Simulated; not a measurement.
Someone proposes this structure and relaxes it. RhN, multiplicity 5.

```xyz
2

Rh     0.0065    -0.0072    -1.0953
N     -0.0065     0.0072     1.0953
```
Charge 0, spin multiplicity 5.

Does this structure survive relaxation with PBE/def2-TZVP with def2 ECPs, unrestricted, and what comes out?

After 5 energy evaluations the energy has fallen by 28.8 kcal/mol and the intended bonds are there. The end point (C∞v): minimum.

Final geometry:
```xyz
2

Rh     0.0052    -0.0057    -0.8731
N     -0.0052     0.0057     0.8731
```

At this level the state lies 18.6 kcal/mol above the end found at multiplicity 3. At the end point <S²> = 6.01. Spin–orbit coupling is left out, which matters for heavy atoms. Bonds are judged by distance (1.2 times the sum of covalent radii, 1.32 for bridging hydrogen, 1.5 where pieces are held stiffly; atoms across a flat four-ring of two O, N, S or halogen bridges, and doubly bridged s-block atoms, are not joined).
